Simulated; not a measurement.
Effect of the nuclear size on the nobelium ion No+, [Rn] 5f14 7s1. Calculated with a radial shooting solver on a logarithmic mesh with Libxc functionals: Dirac Kohn-Sham, LDA (Slater exchange, Perdew-Wang correlation), spin-unpolarised, spherical densities, finite nucleus; Fermi nuclear charge, rms radius 5.9 fm. The rms radius is varied about that value; shifts are against it.

| rms radius (fm) | total energy shift (eV) | density at nucleus (e/bohr^3) | 1s1/2 shift (meV) | 2s1/2 shift (meV) | 5p1/2 shift (meV) | 6s1/2 shift (meV) | 6p1/2 shift (meV) | 7s1/2 shift (meV) | 7p1/2 (empty) shift (meV) |
|---|---|---|---|---|---|---|---|---|---|
| 5.1792 | -222 | 1.586e+07 | -83100 | -15700 | -31.6 | -56.9 | -3.35 | -4.64 | 0.681 |
| 5.4152 | -150 | 1.535e+07 | -56200 | -10600 | -21.4 | -38.4 | -2.27 | -3.13 | 0.460 |
| 5.8989 | 0 | 1.443e+07 | 0.000 | 0.000 | 0.000 | 0.000 | 0.000 | 0.000 | 0.000 |
| 6.1526 | 80.3 | 1.399e+07 | 30000 | 5660 | 11.4 | 20.5 | 1.22 | 1.67 | -0.245 |
| 6.9725 | 346 | 1.277e+07 | 129000 | 24400 | 49.5 | 88.3 | 5.28 | 7.20 | -1.05 |

Slopes of the eigenvalues against <r^2> in GHz/fm^2, as finite differences over the two radii next to the reference (eigenvalue slopes, not the field-shift constants of lines): 1s1/2 2440000, 2s1/2 461000, 5p1/2 930, 6s1/2 1670, 6p1/2 98.9, 7s1/2 136, 7p1/2 (empty) -20.0.

Cost: 5 timed runs behind this needed 0.26 to 0.31 s of wall time each (median 0.29 s), on one thread (processor not recorded).
